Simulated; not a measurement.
Born–Oppenheimer molecular dynamics of ClF$_{2}$H$_{3}$OSi (8 atoms, charge 0, multiplicity 1). It starts at the highest image of a converged band, a first-order saddle point between two minima.

These are results of an electronic-structure code, UKS B3LYP-D4/cc-pVDZ, not measurements.

```
ensemble                      : NVE (velocity Verlet)
time step                     : 0.5 fs
steps asked                   : 200
starting velocities drawn for : 100 K
seed                          : 5180
```

Frames 0.5 fs apart, positions in Å.

Velocities at 55.0 fs (Å/ps):

```
Si -6.53 1.94 5.10
Cl 9.67 0.70 -7.61
F 0.26 0.41 0.56
F -6.83 -5.13 1.75
H 1.98 -0.10 -2.15
H 11.82 1.13 -14.19
O -2.75 -0.81 6.29
H -4.64 22.29 -1.57
```

```xyz
8
Properties=species:S:1:pos:R:3 time_fs=55.0 energy_less_start_eV=-0.467 T=703
Si -0.710 -0.358 -0.084
Cl 1.928 0.286 -1.591
F -0.003 -1.826 -0.216
F -2.030 -0.550 0.881
H -1.194 0.175 -1.361
H 2.241 1.165 -0.601
O 0.212 0.762 0.798
H -0.275 1.239 1.523
8
Properties=species:S:1:pos:R:3 time_fs=55.5 energy_less_start_eV=-0.473 T=711
Si -0.714 -0.357 -0.081
Cl 1.933 0.286 -1.595
F -0.003 -1.826 -0.216
F -2.034 -0.553 0.882
H -1.193 0.175 -1.362
H 2.246 1.164 -0.610
O 0.210 0.762 0.802
H -0.277 1.250 1.522
8
Properties=species:S:1:pos:R:3 time_fs=56.0 energy_less_start_eV=-0.489 T=731
Si -0.717 -0.356 -0.078
Cl 1.938 0.286 -1.599
F -0.003 -1.826 -0.215
F -2.037 -0.556 0.883
H -1.192 0.174 -1.364
H 2.251 1.161 -0.621
O 0.209 0.761 0.805
H -0.278 1.258 1.517
8
Properties=species:S:1:pos:R:3 time_fs=56.5 energy_less_start_eV=-0.510 T=758
Si -0.720 -0.354 -0.076
Cl 1.943 0.287 -1.602
F -0.003 -1.825 -0.215
F -2.041 -0.558 0.884
H -1.190 0.173 -1.366
H 2.254 1.156 -0.634
O 0.207 0.761 0.808
H -0.277 1.264 1.511
8
Properties=species:S:1:pos:R:3 time_fs=57.0 energy_less_start_eV=-0.532 T=786
Si -0.723 -0.353 -0.073
Cl 1.948 0.287 -1.606
F -0.003 -1.825 -0.215
F -2.044 -0.561 0.885
H -1.188 0.171 -1.369
H 2.256 1.148 -0.649
O 0.206 0.761 0.811
H -0.276 1.268 1.503
8
Properties=species:S:1:pos:R:3 time_fs=57.5 energy_less_start_eV=-0.548 T=806
Si -0.727 -0.352 -0.070
Cl 1.953 0.288 -1.609
F -0.003 -1.825 -0.214
F -2.047 -0.564 0.886
H -1.187 0.169 -1.371
H 2.257 1.140 -0.664
O 0.204 0.760 0.815
H -0.274 1.270 1.493
8
Properties=species:S:1:pos:R:3 time_fs=58.0 energy_less_start_eV=-0.552 T=811
Si -0.730 -0.351 -0.067
Cl 1.958 0.289 -1.613
F -0.003 -1.824 -0.214
F -2.051 -0.566 0.886
H -1.185 0.166 -1.373
H 2.259 1.131 -0.681
O 0.202 0.760 0.818
H -0.272 1.272 1.483
8
Properties=species:S:1:pos:R:3 time_fs=58.5 energy_less_start_eV=-0.543 T=800
Si -0.733 -0.350 -0.064
Cl 1.963 0.289 -1.617
F -0.003 -1.823 -0.214
F -2.054 -0.569 0.887
H -1.182 0.163 -1.376
H 2.259 1.122 -0.697
O 0.201 0.759 0.821
H -0.271 1.273 1.474
8
Properties=species:S:1:pos:R:3 time_fs=59.0 energy_less_start_eV=-0.525 T=777
Si -0.736 -0.348 -0.061
Cl 1.968 0.290 -1.621
F -0.003 -1.823 -0.213
F -2.058 -0.572 0.888
H -1.180 0.160 -1.378
H 2.260 1.114 -0.711
O 0.199 0.759 0.824
H -0.271 1.275 1.465
8
Properties=species:S:1:pos:R:3 time_fs=59.5 energy_less_start_eV=-0.505 T=752
Si -0.739 -0.347 -0.058
Cl 1.973 0.290 -1.624
F -0.003 -1.822 -0.213
F -2.061 -0.575 0.888
H -1.177 0.156 -1.380
H 2.262 1.108 -0.723
O 0.197 0.758 0.827
H -0.273 1.278 1.458
8
Properties=species:S:1:pos:R:3 time_fs=60.0 energy_less_start_eV=-0.494 T=738
Si -0.742 -0.346 -0.054
Cl 1.978 0.291 -1.628
F -0.003 -1.821 -0.212
F -2.065 -0.577 0.889
H -1.174 0.152 -1.382
H 2.264 1.104 -0.733
O 0.196 0.757 0.830
H -0.276 1.282 1.454
8
Properties=species:S:1:pos:R:3 time_fs=60.5 energy_less_start_eV=-0.495 T=740
Si -0.746 -0.344 -0.051
Cl 1.983 0.291 -1.632
F -0.003 -1.819 -0.212
F -2.068 -0.580 0.890
H -1.171 0.147 -1.383
H 2.267 1.104 -0.738
O 0.194 0.756 0.832
H -0.281 1.288 1.452
```

Of the whole run (100 fs, mean temperature of the second half 800 K): The conserved energy stayed within 0.12 meV per atom of its start (net change 0.067 meV per atom), so the integration is sound. The system heated up, since it started high on the potential surface and ran downhill. A run of 0.1 ps of so small a system gives no equilibrium averages. The orbitals stay closed-shell, which can raise the energy where a bond breaks towards radicals; this wasn't checked here.

The run took 11 min on 2 threads of Arm Neoverse V2, with other jobs on the host, peak memory 0.29 GiB.
